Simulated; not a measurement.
Family: octahedral metal halide clusters. All species are isolated molecules in the gas phase. Each species was relaxed from one start; no search for lower structures was made at this level. Multiplicities of some members were assumed. In the def2 sets, heavy atoms carry core potentials.

Method: PBE0-D3(BJ)/def2-SVPD // PBE-D3(BJ)/def2-SVP.

```json
[
 {"species": "[Mo6Br14]2-", "LUMO (eV)": "–", "HOMO–LUMO gap (eV)": "–"},
 {"species": "[W6Br14]2-", "LUMO (eV)": "–", "HOMO–LUMO gap (eV)": "–"},
 {"species": "[Nb6Cl12(H2O)6]2+", "LUMO (eV)": "___", "HOMO–LUMO gap (eV)": "2.34"},
 {"species": "[Ta6Cl12(H2O)6]2+", "LUMO (eV)": "-8.12", "HOMO–LUMO gap (eV)": "2.61"},
 {"species": "[Re6Se8(H2O)6]2+", "LUMO (eV)": "-8.04", "HOMO–LUMO gap (eV)": "3.94"}
]
```

Task: Some entries are withheld; supply them.

Result: 
- [Nb6Cl12(H2O)6]2+, LUMO (eV): -8.68
